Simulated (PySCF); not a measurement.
**Finite-field polarisability of Se⁺ (selenium, charge +1)**

[Ar] 3d10 4s2 4p3, high-spin 4S determinant. All numbers are calculated (PySCF 2.14, the spin-free X2C one-electron Hamiltonian (Gaussian nucleus), in aug-cc-pVQZ-DK). Frozen: [Ar] 3d10. Energy changes in a uniform field (μhartree):

```json
{"axis": "x", "F (au)": "0.0038", "HF": "-102.031", "MP2": "-101.038", "CCSD": "-101.102", "CCSD(T)": "-101.179"}
{"axis": "x", "F (au)": "0.0076", "HF": "-408.238", "MP2": "-404.270", "CCSD": "-404.526", "CCSD(T)": "-404.836"}
```

Task: Derive α along x at CCSD(T) from the two fields.

Result: With ΔE = −αF²/2 − γF⁴/24, α = −(16 ΔE(F) − ΔE(2F))/(6F²) = 14.01 bohr³.

Task: And the mean polarisability at each level?

Result: HF 14.13, MP2 13.99, CCSD 14.00, CCSD(T) 14.01 bohr³.
